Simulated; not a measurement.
Input and output for C2H5AlAsN.

```yaml
crystal:
  periodic: [false, false, false]
  atoms:
    - {symbol: N, position_ang: [-0.865514, -1.950056, 0.964553]}
    - {symbol: C, position_ang: [-0.922334, -0.814468, 0.646087]}
    - {symbol: C, position_ang: [-0.510207, 0.312814, -0.060377]}
    - {symbol: Al, position_ang: [0.611646, -1.448951, -0.579522]}
    - {symbol: As, position_ang: [0.458963, 1.687734, 0.960208]}
    - {symbol: H, position_ang: [-1.208935, 0.657535, -0.817181]}
    - {symbol: H, position_ang: [2.031597, -1.448153, 0.099239]}
    - {symbol: H, position_ang: [0.131752, -2.084798, -1.936578]}
    - {symbol: H, position_ang: [-0.686754, 2.694922, 1.010167]}
    - {symbol: H, position_ang: [1.042885, 2.342318, -0.283495]}
basis:
  gaussian: {orbitals: def2-TZVP, fitting: {mean_field: cc-pVTZ-jkfit}}
total_charge: 1
magnetization: {spin_polarized: true, initial_magnetization: 1}
hamiltonian: {xc: {name: r2SCAN50}, dispersion: d3bj}
output: {forces: true}
```

```sh
$ dft run in.yaml --threads 4 --pin off --events-out ev --progress --plain --max-ram 10444MiB
```

It prints (some lines left out):

```
Warning: the engine holds no damping parameters fitted to this dispersion correction and functional, so the run takes those fitted to r2scan50 beside the three-body term, which d3bj leaves out (hamiltonian.dispersion, under Limitations)
Functional definition: r2SCAN50
715 factors; integrals over basis functions are off by at most 5.3e-1 eV
mean field evaluation 1: about -71058.9491 eV, gradient 4.3e1 eV
mean field evaluation 2: about -71045.8052 eV, gradient 6.2e1 eV
mean field evaluation 4: about -71068.5186 eV, gradient 8.0e0 eV
mean field evaluation 8: about -71068.8760 eV, gradient 2.0e-1 eV
mean field evaluation 16: about -71068.8866 eV, gradient 6.2e-2 eV
mean field evaluation 32: about -71069.1879 eV, gradient 1.0e-2 eV
mean field -71069.18788624 eV, -2611.7444823936 hartree, gradient 2.5e-5 eV, S^2 0.805960; 2 other end points of the search recorded, 0 dependent functions left out
reference -71069.18789578 eV, -2611.7444827442 hartree; 35, 34 occupied and 173, 174 virtual orbitals, 715 factors
Total energy: -71069.28703863 eV, -2611.7481261768 hartree
Atom 0 at    -0.865514    -1.950056     0.964553 Å, force    -0.231455     2.086321    -0.434452 eV/Å
Atom 1 at    -0.922334    -0.814468     0.646087 Å, force    -0.312005    -1.628554     0.586772 eV/Å
Atom 2 at    -0.510207     0.312814    -0.060377 Å, force    -2.266304     1.495955     0.933405 eV/Å
Atom 3 at     0.611646    -1.448951    -0.579522 Å, force     2.241462    -2.301312    -1.296278 eV/Å
Atom 4 at     0.458963     1.687734     0.960208 Å, force     1.176840     0.637713     0.300481 eV/Å
Atom 5 at    -1.208935     0.657535    -0.817181 Å, force     0.250778    -0.386006    -0.286782 eV/Å
Atom 6 at     2.031597    -1.448153     0.099239 Å, force    -0.447254     0.336898    -0.010487 eV/Å
Atom 7 at     0.131752    -2.084798    -1.936578 Å, force    -0.139466     0.454552     0.317976 eV/Å
Atom 8 at    -0.686754     2.694922     1.010167 Å, force    -0.117607    -0.494073    -0.308385 eV/Å
Atom 9 at     1.042885     2.342318    -0.283495 Å, force    -0.154988    -0.201495     0.197749 eV/Å
Dipole moment:    -0.353241     0.009903    -0.456540 e Å
```

It took 28 s on 4 threads of an Arm Neoverse V1 on a shared host, with 0.68 GiB of host memory at the peak.
